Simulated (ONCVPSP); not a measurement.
## cadmium (Cd): ONCV pseudisation with PBEsol, fully relativistic reference atom.

```
Element                 : Cd
Generator               : ONCVPSP 4.0.1
Type                    : optimised norm-conserving Vanderbilt (ONCV)
Functional              : PBEsol
Relativity              : fully relativistic
Frozen core             : [Ar] 3d10 4s2
Valence charge          : 18
Reference configuration : 4p6 4d10 5s2
Partial waves           : 5s: rc 2.35 bohr, ncon 4, nbas 8, qcut 3.5 1/bohr, 1 projector; 4p: rc 1.00 bohr, ncon 4, nbas 9, qcut 9.3 1/bohr, 2 projectors, debl 1.6 Ha; 4d: rc 1.10 bohr, ncon 4, nbas 8, qcut 8.9 1/bohr, 1 projector
Local potential         : polynomial inside 0.90 bohr (lpopt 5, dvloc0 2 Ha)
Core correction         : Teter function fitted to the true core (icmod 2), fcfact 0.2
```

Open shells are filled in proportion to 2j + 1.

**Question.** Does the generator finish with these settings?

**Answer.** No. ONCVPSP 4.0.1 stopped with "ERROR pspot: first pseudo wave function has node, program will stop": the optimised pseudo-wave of the first projector has a node, so the radial equation cannot be inverted for a potential. It happened in the s channel.

The ONCVPSP run behind this lasted 0.32 s of wall time on one thread (processor not recorded).
